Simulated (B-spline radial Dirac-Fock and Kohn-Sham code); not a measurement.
Levels of muonic ²²⁶Fr

Nucleus: ²²⁶Fr, Fermi distribution (skin thickness 2.3 fm), rms radius 5.719 fm (measured, Angeli and Marinova 2013).

The run's input, task.json:

```json
{"items": [{
  "Z": 87,
  "q": 0,
  "cfg": [[1, 0, 2], [2, 0, 2], [2, 1, 6], [3, 0, 2], [3, 1, 6], [3, 2, 10], [4, 0, 2], [4, 1, 6], [4, 2, 10], [4, 3, 14], [5, 0, 2], [5, 1, 6], [5, 2, 10], [6, 0, 2], [6, 1, 6], [7, 0, 1]],
  "A": 226,
  "rrms": 5.719,
  "do": "muonic",
  "nuclei": [[226, 226.029545, 5.719, "measured", "fermi"]]
}]}
```

Run with: `python xray2_run.py task.json out`

Method: the Dirac equation of a negative muon with reduced mass in the field of a spherical finite nucleus, with the Uehling potential to all orders; nuclear polarisation, deformation, hyperfine structure, self-energy, higher-order vacuum polarisation, relativistic recoil and electron screening are left out. Computed with a radial B-spline solver.

| level | binding (keV) | point nucleus, no QED (keV) | vacuum polarisation (keV) | ⟨r⟩ (fm) |
| --- | --- | --- | --- | --- |
| 1s1/2 | 11330 | 24010 | 70.432 | 8.1 |
| 2s1/2 | 3948 | 6184 | 21.228 | 23.5 |
| 2p1/2 | 5361 | 6184 | 36.045 | 14.7 |
| 2p3/2 | 5156 | 5462 | 33.349 | 15.4 |
| 3s1/2 | 1953 | 2664 | 8.414 | 47.7 |
| 3p1/2 | 2391 | 2664 | 12.158 | 36.3 |
| 3p3/2 | 2339 | 2449 | 11.603 | 37.2 |
| 3d3/2 | 2454 | 2449 | 12.357 | 29.3 |
| 3d5/2 | 2400 | 2392 | 11.524 | 30.3 |

**Question.** By how much does the finite nuclear size lower the 1s binding energy?

**Answer.** By 12760 keV, 53.12 % of the point-nucleus value (point value plus vacuum polarisation less the binding energy). The 1s orbit has ⟨r⟩ = 8.1 fm.
